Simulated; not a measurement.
The thallium ion Tl4+, 77 electrons, occupied as [Kr] 4d10 4f14 5s1.5 5p6 5d9.5 (fractional occupations, a model configuration).

All-electron calculation, scalar-relativistic Kohn-Sham, LDA (Slater exchange, Perdew-Wang correlation), spin-polarised, spherical densities, finite nucleus; open shells are filled with parallel spins first (spin-orbit coupling, left out, can overturn this in heavy ions); Fermi nuclear charge, rms radius 5.4759 fm. Program: a radial shooting solver on a logarithmic mesh with Libxc functionals.

Energy parts (eV):
| part | energy |
|---|---|
| total | -550311.30 |
| kinetic | 619256.31 |
| electron-nucleus | -1368594.03 |
| Hartree | 208978.32 |
| exchange-correlation | -9951.89 |

Orbitals (lengths in bohr, moments of r in powers of bohr; r(90%) holds 90 % of the orbital's charge):
orbital  occ.  eigenvalue (eV)      <r^2>  r(90%)      <r>
1s up       1        -85563.00  0.0003694  0.0299  0.01633
1s down     1        -85562.87  0.0003694  0.0299  0.01633
2s up       1        -15277.56   0.005613   0.107  0.06880
2s down     1        -15277.43   0.005613   0.107  0.06880
2p up       3        -13157.86   0.004757   0.102  0.06236
2p down     3        -13157.74   0.004757   0.102  0.06236
3s up       1        -3683.708    0.03614   0.261   0.1777
3s down     1        -3683.604    0.03614   0.261   0.1777
3p up       3        -3073.302    0.03731   0.268   0.1794
3p down     3        -3073.196    0.03731   0.268   0.1794
3d up       5        -2438.237    0.03089   0.252   0.1625
3d down     5        -2438.122    0.03089   0.252   0.1625
4s up       1        -859.4432     0.1734   0.562   0.3919
4s down     1        -859.2605     0.1733   0.562   0.3919
4p up       3        -659.1727     0.1984   0.606   0.4178
4p down     3        -658.9730     0.1983   0.605   0.4178
4d up       5        -423.9138     0.2234   0.655   0.4399
4d down     5        -423.6769     0.2233   0.655   0.4398
4f up       7        -163.3420     0.2618   0.744   0.4669
4f down     7        -163.0524     0.2613   0.743   0.4665
5s up       1        -179.1493     0.8515    1.24   0.8718
5s down   0.5        -178.3500     0.8518    1.24   0.8719
5p up       3        -123.6002      1.116    1.43   0.9950
5p down     3        -122.8233      1.118    1.44   0.9959
5d up       5         -60.7923      1.902    1.92    1.287
5d down   4.5         -60.1709      1.917    1.93    1.292

The highest occupied level is 5d down at -60.171 eV. Summed over all electrons, <r^2> = 34.19 bohr^2, which gives a Langevin (diamagnetic) susceptibility term of -27.1 x 10^-6 cm^3/mol. The electron density at the nucleus is 2.707e+06 e/bohr^3 (large components only).

The calculation behind this took 0.24 s of wall time on one thread (processor not recorded).
